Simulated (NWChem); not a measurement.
|  | SMILES | formula | geometry optimised at |
|---|---|---|---|
| A | C=CO[SiH2]Cl | C2H5ClOSi | PBE-D3(BJ)/def2-SVP |
| B | S[Si]Cl | SiHSCl, singlet | PBE0/def2-SVP |
| C | [Li][CH3] | CH3Li | PBE0-D3(BJ)/def2-TZVP |
| D | [O]=[W](=[S])([Cl])[Cl] | WSOCl2 | PBE0/def2-SVP |

Question: Rank by dipole moment, lowest first, as NWChem gives it at LDA (Slater exchange, VWN5)/def2-SVP; def2 core potentials past Kr. Flexible species stand in one conformer each, which need not be the lowest.

Answer: A (0.80 D), D (1.46 D), B (1.73 D), C (5.14 D)
